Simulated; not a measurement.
Reactions of `N[SiH]1NC[SiH2]1`.

Calculated with an electronic-structure code (gas phase, PBE0-D4/def2-TZVP geometries, no zero-point term in ΔE). CCSD(T)/CBS is the MP2 limit (def2-TZVPP, def2-QZVPP) plus CCSD(T) − MP2 in def2-TZVPP, frozen cores. This one scheme is used for every species, atoms too. Functionals use def2-TZVPP. B3LYP here is the variant with VWN-RPA as its local correlation; programs differ in this. No spin–orbit coupling; open shells (•) take unrestricted orbitals. Spin–orbit coupling would lower the free atoms: a little for C, Si. Each species was taken in one conformer, which may not be the lowest.

```json
{"reaction": "`N[SiH]1NC[SiH2]1` + H₂ → `C1N[SiH2][SiH2]1` + NH₃", "CCSD(T)/CBS(def2) (kJ/mol)": "48"}
{"reaction": "`N[SiH]1NC[SiH2]1` → C• + 8 H• + 2 N• + 2 Si•", "CCSD(T)/CBS(def2) (kJ/mol)": "4502"}
{"reaction": "`N[SiH]1NC[SiH2]1` → `N=C[SiH2][SiH2]N`", "CCSD(T)/CBS(def2) (kJ/mol)": "95"}
{"reaction": "`N[SiH]1NC[SiH2]1` → `C=N[SiH](N)[SiH3]`", "CCSD(T)/CBS(def2) (kJ/mol)": "?"}
{"reaction": "`N[SiH]1NC[SiH2]1` + BH₃ → `C1N[SiH2][SiH2]1` + `BN`", "CCSD(T)/CBS(def2) (kJ/mol)": "-82"}
{"reaction": "`N[SiH]1NC[SiH2]1` → `C=N[SiH2]N[SiH3]`", "CCSD(T)/CBS(def2) (kJ/mol)": "-14"}
{"reaction": "`N[SiH]1NC[SiH2]1` + `CB(O)[SiH3]` → `[SiH3][SiH]1NC[SiH2]1` + `CB(N)O`", "CCSD(T)/CBS(def2) (kJ/mol)": "?"}
{"reaction": "`N[SiH]1NC[SiH2]1` → `N=C([SiH3])[SiH2]N`", "CCSD(T)/CBS(def2) (kJ/mol)": "?"}
{"reaction": "`N[SiH]1NC[SiH2]1` + SiH₄ → `[SiH3][SiH]1NC[SiH2]1` + NH₃", "CCSD(T)/CBS(def2) (kJ/mol)": "65"}
{"reaction": "`N[SiH]1NC[SiH2]1` → `[SiH3][SiH]1NCN1`", "CCSD(T)/CBS(def2) (kJ/mol)": "91"}
```

Task: Fill in the missing values. (Best estimate.)

Result: the program gave: `N[SiH]1NC[SiH2]1` → `C=N[SiH](N)[SiH3]`: +46.0 kJ/mol; `N[SiH]1NC[SiH2]1` + `CB(O)[SiH3]` → `[SiH3][SiH]1NC[SiH2]1` + `CB(N)O`: -65.1 kJ/mol; `N[SiH]1NC[SiH2]1` → `N=C([SiH3])[SiH2]N`: +105.8 kJ/mol.

Largest T1 diagnostic: 0.013, for `CB(O)[SiH3]`.

Wall-clock times of runs on species here (2 to 14 atoms): PBE0-D4/def2-TZVPP single point (15 runs), 0.05 to 5.5 s each on 2 to 4 threads; CCSD(T)/def2-QZVPP single point (6 runs), 0.15 to 39 s each on 2 threads, plus one NVIDIA H100 GPU for one of the runs; MP2/def2-QZVPP single point (9 runs), 25 to 38 s each on 2 to 4 threads; CCSD(T)/def2-TZVPP single point (15 runs), 0.1 s to 16 min each on 2 to 4 threads, plus one NVIDIA H100 GPU for one of the runs. They ran on various AMD EPYC, Arm Neoverse and Intel Xeon processors (where recorded). Some hosts and some GPUs were shared, so the times are rough. The program was a development build.
